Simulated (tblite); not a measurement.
Compound: C4H5ClN2.
Atom-mapped SMILES: `[CH3:1][n:2]1[cH:3][cH:4][c:5]([Cl:6])[n:7]1` (hydrogens: H8, H9, H10 on C1; H11 on C3; H12 on C4)

Computed with GFN2-xTB (tblite), gas phase: Langevin dynamics at 200 K from the optimised GFN2-xTB geometry, time step 0.5 fs, friction 0.01 fs⁻¹, 2000 steps. The instantaneous temperature is 2·E(kin)/(3Nk) with all 3N coordinates.

| t (fs) | T (K) | E(pot) above start (eV) | C1–N2 (Å) | N2–C3 (Å) | C3–C4 (Å) | C4–C5 (Å) | C5–Cl6 (Å) | C1–H8 (Å) |
| --- | --- | --- | --- | --- | --- | --- | --- | --- |
| 0 | 174 | 0.000 | 1.434 | 1.346 | 1.376 | 1.403 | 1.700 | 1.088 |
| 25 | 133 | 0.181 | 1.460 | 1.370 | 1.362 | 1.418 | 1.699 | 1.125 |
| 50 | 176 | 0.228 | 1.398 | 1.374 | 1.342 | 1.395 | 1.679 | 1.080 |
| 75 | 138 | 0.254 | 1.438 | 1.364 | 1.355 | 1.390 | 1.706 | 1.068 |
| 100 | 177 | 0.168 | 1.423 | 1.342 | 1.380 | 1.381 | 1.748 | 1.091 |
| 125 | 166 | 0.128 | 1.457 | 1.347 | 1.396 | 1.395 | 1.692 | 1.118 |
| 150 | 124 | 0.246 | 1.456 | 1.331 | 1.399 | 1.413 | 1.700 | 1.091 |
| 175 | 131 | 0.209 | 1.447 | 1.319 | 1.377 | 1.423 | 1.726 | 1.105 |
| 200 | 132 | 0.216 | 1.429 | 1.318 | 1.373 | 1.396 | 1.678 | 1.100 |
| 225 | 185 | 0.099 | 1.417 | 1.357 | 1.384 | 1.394 | 1.717 | 1.083 |
| 250 | 149 | 0.276 | 1.440 | 1.403 | 1.368 | 1.395 | 1.733 | 1.076 |
| 275 | 181 | 0.294 | 1.391 | 1.367 | 1.365 | 1.392 | 1.684 | 1.136 |
| 300 | 185 | 0.269 | 1.402 | 1.380 | 1.380 | 1.423 | 1.693 | 1.116 |
| 325 | 191 | 0.323 | 1.400 | 1.349 | 1.379 | 1.438 | 1.711 | 1.046 |
| 350 | 166 | 0.306 | 1.408 | 1.356 | 1.405 | 1.411 | 1.696 | 1.050 |
| 375 | 169 | 0.278 | 1.378 | 1.325 | 1.400 | 1.412 | 1.715 | 1.135 |
| 400 | 220 | 0.237 | 1.410 | 1.356 | 1.391 | 1.436 | 1.652 | 1.120 |
| 425 | 164 | 0.255 | 1.418 | 1.346 | 1.378 | 1.459 | 1.700 | 1.052 |
| 450 | 194 | 0.360 | 1.455 | 1.359 | 1.384 | 1.473 | 1.665 | 1.074 |
| 475 | 195 | 0.332 | 1.380 | 1.347 | 1.377 | 1.446 | 1.695 | 1.166 |
| 500 | 185 | 0.366 | 1.405 | 1.378 | 1.398 | 1.415 | 1.738 | 1.130 |
| 525 | 195 | 0.309 | 1.380 | 1.369 | 1.366 | 1.426 | 1.722 | 1.069 |
| 550 | 224 | 0.259 | 1.423 | 1.368 | 1.370 | 1.409 | 1.684 | 1.042 |
| 575 | 158 | 0.233 | 1.413 | 1.350 | 1.343 | 1.428 | 1.682 | 1.116 |
| 600 | 166 | 0.268 | 1.470 | 1.352 | 1.357 | 1.431 | 1.710 | 1.133 |
| 625 | 212 | 0.223 | 1.399 | 1.339 | 1.360 | 1.423 | 1.669 | 1.096 |
| 650 | 164 | 0.184 | 1.450 | 1.338 | 1.389 | 1.403 | 1.686 | 1.061 |
| 675 | 140 | 0.224 | 1.407 | 1.333 | 1.407 | 1.425 | 1.730 | 1.093 |
| 700 | 155 | 0.295 | 1.440 | 1.393 | 1.393 | 1.407 | 1.641 | 1.067 |
| 725 | 184 | 0.316 | 1.384 | 1.381 | 1.394 | 1.412 | 1.693 | 1.075 |
| 750 | 131 | 0.267 | 1.468 | 1.367 | 1.416 | 1.412 | 1.737 | 1.096 |
| 775 | 153 | 0.185 | 1.439 | 1.347 | 1.410 | 1.416 | 1.692 | 1.099 |
| 800 | 163 | 0.196 | 1.464 | 1.345 | 1.402 | 1.406 | 1.677 | 1.093 |
| 825 | 155 | 0.226 | 1.455 | 1.334 | 1.398 | 1.398 | 1.735 | 1.056 |
| 850 | 147 | 0.164 | 1.441 | 1.313 | 1.371 | 1.416 | 1.696 | 1.109 |
| 875 | 133 | 0.273 | 1.480 | 1.332 | 1.362 | 1.417 | 1.662 | 1.133 |
| 900 | 182 | 0.178 | 1.445 | 1.333 | 1.379 | 1.393 | 1.721 | 1.104 |
| 925 | 217 | 0.175 | 1.446 | 1.370 | 1.381 | 1.357 | 1.697 | 1.077 |
| 950 | 178 | 0.269 | 1.418 | 1.357 | 1.398 | 1.357 | 1.683 | 1.058 |
| 975 | 141 | 0.374 | 1.455 | 1.361 | 1.427 | 1.376 | 1.743 | 1.091 |
| 1000 | 181 | 0.248 | 1.402 | 1.364 | 1.417 | 1.382 | 1.732 | 1.119 |

Problem. From 500 fs on, how do temperature and potential energy compare with equipartition?

Solution. The mean temperature of these 21 frames is 170 K against the target 200 K, and the mean potential energy 0.25 eV against 30 × kT/2 = 0.26 eV for 30 classical harmonic modes. For 12 atoms in a canonical ensemble the temperature itself scatters by T·√(2/(3N)) = 47 K; here its standard deviation is 26 K. The whole run lasts only 10 friction times of 100 fs, so these averages carry a wide statistical error.

Problem. What are the kinetic and total energies of the listed frame with the highest potential energy?

Solution. The one at 975 fs, 0.374 eV above the start. Its kinetic energy is 3NkT/2 = 0.218 eV at 141 K, so the sum is 0.59 eV; over the listed frames the sum runs from 0.27 to 0.66 eV, since the thermostat adds and removes energy.

Problem. How much do the listed bonds fluctuate from 500 fs on?

Solution. 
```
  bond  at the start (Å)  mean (Å)  standard deviation (Å)
 C1–N2             1.434     1.433                   0.028
 N2–C3             1.346     1.353                   0.019
 C3–C4             1.376     1.388                   0.022
 C4–C5             1.403     1.405                   0.021
C5–Cl6             1.700     1.701                   0.028
 C1–H8             1.088     1.091                   0.026
```

The motion is classical and holds no zero-point motion.

What follows is the cost of the whole dynamics run. Time: 31 s wall; peak memory 0.18 GiB. Hardware: Intel Xeon at 2.50 GHz, one thread, shared host with 64 logical CPUs at a one-minute load of 61.
